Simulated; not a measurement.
Coupled-cluster diagnostics for Ag(CO)Me (C2H3AgO).

Geometry of the singlet (PBE-D4/def2-SVP):

Cartesian coordinates in Å:
```
Ag -0.449 -0.413 0.080
C -1.924 -1.770 0.325
O -2.761 -2.539 0.459
C 1.067 0.981 -0.179
H 1.018 1.768 0.602
H 0.985 1.475 -1.169
H 2.064 0.497 -0.118
```

In the def2 sets Ag takes a core potential; there is no spin–orbit coupling. Correlated methods freeze 3 core orbitals; core or outer-core shells of Ag are correlated, in sets that lack core-valence functions.

Q: Estimate the CCSD(T) correlation energy, the shares of MP2 and (T), T1 and the reference's ⟨S²⟩ for: charge 0, singlet, own geometry in def2-TZVPP; and the rough time on 4 threads of Intel Xeon on a shared host.

A: 
```csv
state,basis,correlation (eV),MP2 share (%),(T) share (%),T1,⟨S²⟩ (pure),wall time
"charge 0, singlet, own geometry",def2-TZVPP,-35.009,98.8,4.0,0.017,0.00 (0.00),1.9 min
```
Customary marks for T1 are 0.02 (closed shells), 0.045 (open shells) and about 0.05 (3d metals). T1 stays under 0.02 throughout.
